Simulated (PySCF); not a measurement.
Al(H)(F)2(SH2) (AlF2H3S), SMILES S.[AlH]([F])[F] (of its parts, which are bonded in the computed structure), neutral, multiplicity 1. Atoms are numbered in the order given.

```xyz
7

Al     0.8200     0.4621     0.0000
H      1.0267     2.0181     0.0000
F      1.0510    -0.4120     1.4165
F      1.0510    -0.4120    -1.4165
S     -1.7164     0.0681     0.0000
H     -1.5710    -0.8489     0.9856
H     -1.5710    -0.8489    -0.9856
```

Geometry: TPSSh-D3(BJ)/def2-SVP.

Computed with PBE/def2-TZVPD run with PySCF.

Mulliken values depend strongly on the basis, most of all with diffuse functions as here. Atomic charges (e):

```csv
atom,Mulliken,meta-Löwdin
Al1,0.53,0.99
H2,-0.08,-0.16
F3,-0.32,-0.56
F4,-0.32,-0.56
S5,-0.35,-0.02
H6,0.27,0.15
H7,0.27,0.15
```
